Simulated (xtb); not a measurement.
Li$_{2}$ (SMILES [Li][Li]), singlet, from a rough starting geometry (GFN-xTB shapes and energies of metal compounds can be far from the true ones).

Input for xtb:
```
$ xtb mol.xyz --gfn 2 --opt vtight --json

# file mol.xyz
2

Li     0.04646160    -0.07706672    -1.12769915
Li    -0.02483235     0.07635039     1.20746975
```

Q: What does this run give for the HOMO-LUMO gap, dipole moment, total energy at the end of the optimisation?

A: 
The HOMO-LUMO gap is 2.74 eV and the dipole moment is 0.00 D. The total energy at the end of the optimisation is -0.4918 Eh.
